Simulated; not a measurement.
Results of a calculation; reference values are marked as such.
All-electron atom: Bh3+ in [Rn] 5f14 6d4.

Code: a radial shooting solver on a logarithmic mesh with Libxc functionals. Model: scalar-relativistic Kohn-Sham, PBE, spin-polarised, spherical densities, point nucleus; open shells are filled with parallel spins first (spin-orbit coupling, left out, can overturn this in heavy ions).

Energy parts (eV):
total: -1131102.79
kinetic: 1459987.65
electron-nucleus: -2979441.67
Hartree: 405376.82
exchange-correlation: -17025.59

Orbitals (lengths in bohr, moments of r in powers of bohr; r(90%) holds 90 % of the orbital's charge):
orbital  occ.  eigenvalue (eV)      <r^2>  r(90%)       <r^4>
1s up       1        -170823.9  0.0001632  0.0201   8.163e-08
1s down     1        -170823.9  0.0001632  0.0201   8.163e-08
2s up       1        -34034.36   0.002391  0.0704  0.00001027
2s down     1        -34034.25   0.002391  0.0704  0.00001027
2p up       3        -26234.58   0.002397  0.0725  0.00001161
2p down     3        -26234.48   0.002397  0.0725  0.00001161
3s up       1        -9014.725    0.01549   0.171   0.0003642
3s down     1        -9014.693    0.01549   0.171   0.0003642
3p up       3        -6922.366    0.01808   0.187   0.0005121
3p down     3        -6922.333    0.01808   0.187   0.0005121
3d up       5        -5555.818    0.01533   0.177   0.0004077
3d down     5        -5555.747    0.01533   0.177   0.0004077
4s up       1        -2522.367    0.06955   0.355    0.006890
4s down     1        -2522.281    0.06955   0.355    0.006890
4p up       3        -1845.513    0.08631   0.397     0.01077
4p down     3        -1845.438    0.08631   0.397     0.01077
4d up       5        -1324.809    0.09308   0.419     0.01312
4d down     5        -1324.718    0.09308   0.419     0.01312
4f up       7        -822.8655    0.08548   0.415     0.01240
4f down     7        -822.7793    0.08548   0.415     0.01240
5s up       1        -640.4460     0.2741   0.696      0.1044
5s down     1        -640.2332     0.2742   0.697      0.1044
5p up       3        -419.1608     0.3641   0.807      0.1872
5p down     3        -418.9830     0.3642   0.807      0.1872
5d up       5        -234.2913     0.4778   0.938      0.3382
5d down     5        -234.1212     0.4772   0.937      0.3368
5f up       7         -65.0412     0.8168    1.28       1.205
5f down     7         -64.5372     0.8010    1.26       1.144
6s up       1        -127.4175      1.231    1.49       2.148
6s down     1        -126.3720      1.215    1.47       2.086
6p up       3         -73.0209      1.967    1.90       5.650
6p down     3         -70.9100      1.929    1.88       5.448
6d up       4         -31.9951      4.072    2.80       26.12
6d down     0         -29.0616      4.112    2.82       27.03
7s up       0         -32.2450      6.644    3.46       62.47
7s down     0         -29.5577      6.791    3.50       65.44
7p up       0         -21.3107      11.32    4.52       180.5

The highest occupied level is 6d up at -31.995 eV. The configuration is held as typed, so some empty levels lie below it. For comparison, the ionisation energy in NIST's Atomic Spectra Database is 37.3 eV (semi-empirical). In exact Kohn-Sham theory the highest level is minus the ionisation energy, but local and semilocal functionals leave it too shallow, through self-interaction and a potential that decays too fast; potentials with the right tail come closer. The density falls to 0.001 e/bohr^3 at r = 3.63 bohr. Spin moment in Bohr magnetons: 4.

Time and hardware: the calculation behind this needed 0.46 s (wall time) on one thread (processor not recorded).
